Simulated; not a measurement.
The numbers below are computed, except where a source is named.
Task: Coulomb parameter of the 3d shell of neutral chromium in the model configuration [Ar] 3d4 4s1 4p1, as a second difference U = [E(n + 0.25) + E(n - 0.25) - 2 E(n)] / (0.25)^2 with all orbitals relaxed. "Bare": the charge of the atom changes with n. "Screened": the 4p shell takes up the change at fixed total charge, which measures U(3d,3d) + U(4p,4p) - 2 U(3d,4p). Level of theory: Dirac Kohn-Sham, PBEsol, spin-unpolarised, spherical densities, point nucleus; open shells are shared between the two j in proportion to 2j + 1 (a radial shooting solver on a logarithmic mesh with Libxc functionals). Estimate both.

Result: U(bare) = 10.549 eV, U(screened by 4p) = 4.064 eV, against the Slater integral F0(3d,3d) = 19.674 eV with frozen orbitals. The step up makes a negative ion, whose loosely bound charge lowers the bare value.

Cost: 5 timed runs behind this took 0.12 to 0.13 s of wall time each (median 0.12 s), on one thread (processor not recorded).
